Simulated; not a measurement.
Results of a calculation; reference values are marked as such.
All-electron atom: S II in [Ne] 3s2 3p3. Code: a radial shooting solver on a logarithmic mesh with Libxc functionals. Model: scalar-relativistic Kohn-Sham, exchange-only r2SCAN, spin-unpolarised, spherical densities, finite nucleus; meta-GGA in the generalised Kohn-Sham scheme; Fermi nuclear charge, rms radius 3.2611 fm.

Unscreened Slater integrals over Kohn-Sham orbitals (eV).

integral,value
"F0(3p,3p)",12.922
"F2(3p,3p)",6.5239
"F0(3p,3s)",13.777
"G1(3p,3s)",9.1180
"F0(3p,2p)",17.633
"F2(3p,2p)",2.8275
"G0(3p,2p)",1.1164
"G2(3p,2p)",1.1033
"F0(3p,2s)",17.457
"G1(3p,2s)",0.85752
"F0(3s,3s)",14.825
"F0(3s,2p)",19.712
"G1(3s,2p)",1.3772
"F0(3s,2s)",19.561
"G0(3s,2s)",1.1043
"F0(2p,2p)",56.556
"F2(2p,2p)",26.185
"F0(2p,2s)",53.651
"G1(2p,2s)",31.830
"F0(2s,2s)",51.741

Derived for the open shells (J is the average intra-shell exchange parameter used in DFT+U). 3p: J = F2/5 = 1.305 eV.

The run behind this took 0.07 s of wall time on one thread (processor not recorded).
